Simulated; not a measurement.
Start from `C[CH](F)[InH2]` and change one atom or group to get `C[CH](C)[InH2]`.

PBE0-D4/def2-TZVP geometries, multiplicity 1.

Elements past krypton have def2 core potentials.

| property | `C[CH](F)[InH2]` |
| --- | --- |
| size of the dipole moment (PBE/def2-TZVPP) / D | 1.65 |
| size of the dipole moment (ωB97M-V/def2-TZVPP) / D | 1.77 |
| HOMO energy (PBE/def2-TZVPP) / eV | -5.83 |
| HOMO–LUMO gap (B3LYP/def2-TZVPP) / eV | 4.77 |
| HOMO energy (B3LYP/def2-TZVPP) / eV | -6.87 |
| HOMO energy (PBE0/def2-TZVPP) / eV | -7.04 |

Question: Give the same properties after the change, and the shifts. (Best estimate.)

Answer: the program gave:
```csv
property,`C[CH](C)[InH2]`,shift
size of the dipole moment (PBE/def2-TZVPP) / D,0.99,-0.66
size of the dipole moment (ωB97M-V/def2-TZVPP) / D,0.84,-0.93
HOMO energy (PBE/def2-TZVPP) / eV,-5.69,0.14
HOMO–LUMO gap (B3LYP/def2-TZVPP) / eV,4.74,-0.03
HOMO energy (B3LYP/def2-TZVPP) / eV,-6.59,0.28
HOMO energy (PBE0/def2-TZVPP) / eV,-6.76,0.28
```

With PBE0 the HOMO rises by 0.28 eV and the LUMO rises by 0.22 eV, so the gap narrows by about 0.06 eV. PBE moves the HOMO by 0.14 eV and ωB97M-V by 0.34 eV. Dipoles are sizes alone; their direction can turn.

B3LYP here is the variant with VWN-RPA as its local correlation; programs differ in this.

Wall-clock times of runs on species here (10 to 13 atoms): PBE0-D4/def2-TZVPP single point (2 runs), 4.5 to 7 s each; PBE0-D4/def2-TZVP vibrational analysis (2 runs), 3.6 to 10 min each. They ran on 2 threads of Arm Neoverse V1 (where recorded). Some hosts were shared, so the times are rough. The program was a development build.
